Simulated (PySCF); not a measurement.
Compound: C5H11NP2Si.
Atom-mapped SMILES: `[N:1]#[C:2][CH2:3][C@@H:4]1[CH2:5][CH2:6][Si:7]1([PH2:8])[PH2:9]`

Definitions: NICS(0) = −σiso at the ring centroid; NICS(1) = −σiso and NICS(1)zz = −σzz at ±1 Å along the ring normal z. Level: GIAO PBE0/pcSseg-1 (PySCF, non-relativistic, gas phase) on the GFN2-xTB geometry, one conformer.

Ring bond lengths (Å), with Mayer bond orders in brackets: C4–C5 1.536 (0.99), C5–C6 1.535 (1.01), C6–Si7 1.924 (0.92), Si7–C4 1.939 (0.84).

Problem. What do the NICS probes read (ppm)?

Solution. 
| ring | type | NICS(0) | NICS(1), two faces | NICS(1)zz, two faces | rms pucker (Å) | centre to ring atoms, mean (Å) |
| --- | --- | --- | --- | --- | --- | --- |
| C4–C5–C6–Si7 | 4-membered ring with Si; formal bonds all single | -1.1 | -1.3 / -1.1 | 4.1 / 4.7 | 0.11 | 1.22 |

Problem. What do they say, and how far can they be read as aromaticity?

Solution. 
- C4–C5–C6–Si7: mean NICS(1)zz 4.4 ppm, deshielded. C4, C5, C6, Si7 have four or more neighbours, so the value isn't read as a sign of a π ring current.

Problem. At the first NICS(1) probe listed for ring C4–C5–C6–Si7, 1 Å off the ring, what do the in-plane components average?

Solution. The isotropic value is a third of the trace: (3 × -1.3 − (4.1))/2 = -4.0 ppm.

The values belong to the conformer `[N:1]#[C:2][CH2:3][C@@H:4]1[CH2:5][CH2:6][Si:7]1([PH2:8])[PH2:9]`: C2–C3–C4–C5 171°, H–P8–Si7–C6 83°, H–P8–Si7–C6 176°, H–P9–Si7–C6 101°, H–P9–Si7–C6 -166°.

Cost: the PBE0/pcSseg-1 NMR shielding run behind this (20 atoms in its input) took 99 s of wall time on one thread of Arm Neoverse N1, with a peak memory of 1.1 GiB. The host was shared, so the time is rough.
